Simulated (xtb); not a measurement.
Input for xtb, for N-methylmethanimine in its triplet state (an excited state; the ground state is a closed-shell singlet):
```
$ xtb mol.xyz --gfn 2 --uhf 2 --json

# file mol.xyz
8

C      1.18220412    -0.18704546     0.00761715
N     -0.13698691     0.02812507     0.44949271
C     -1.19713933     0.18377426    -0.35550450
H      1.53745989     0.64718989    -0.61480816
H      1.83221410    -0.29239572     0.87664903
H      1.25623146    -1.08844880    -0.61795110
H     -1.93125172    -0.61564286    -0.33659213
H     -1.64613406     1.17204923    -0.36642255
```

Problem. What does this run give for the partial charges in atom order, dipole moment, total energy?

Solution. 
The partial charges in atom order is C1 -0.02, N2 -0.17, C3 -0.10, H4 0.06, H5 0.05, H6 0.06, H7 0.05, H8 0.05 and the dipole moment comes out as 1.17 D. The total energy comes out as -9.5915 Eh.
